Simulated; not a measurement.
`CC([SiH3])I` + `[CH3][AlH][SnH3]` → `[SiH3][AlH][SnH3]` + `CC(C)I`  (formal exchange of groups at the Si–C bond)

Isolated molecules relaxed with PBE0-D4/def2-TZVP; ΔE leaves out vibrations. CCSD(T)/CBS is the MP2 limit (def2-TZVPP, def2-QZVPP) plus CCSD(T) − MP2 in def2-TZVPP, frozen cores. DFT in def2-TZVPP. def2 core potentials past Kr. For I, Sn outer-core shells are correlated without core-valence functions, which leaves a few kJ/mol of doubt a bond.

```csv
species,B2PLYP energy (Eh)
`CC([SiH3])I`,-667.29303
`[CH3][AlH][SnH3]`,-498.67341
`[SiH3][AlH][SnH3]`,-749.94960
`CC(C)I`,-416.00868
```

**Question.** Work out ΔE.

**Answer.** ΔE = (-749.94960) + (-416.00868) − (-667.29303) − (-498.67341) = 0.00816 Eh = +0.22 eV. CCSD(T)/CBS gives +0.22 eV.

Largest T1 diagnostic among the species: 0.014.

Wall-clock times of runs on species here: PBE0-D4/def2-TZVP vibrational analysis (3 runs), 2 to 2.8 min each. They ran on 2 to 4 threads of Arm Neoverse V2. Shared hosts; development build.
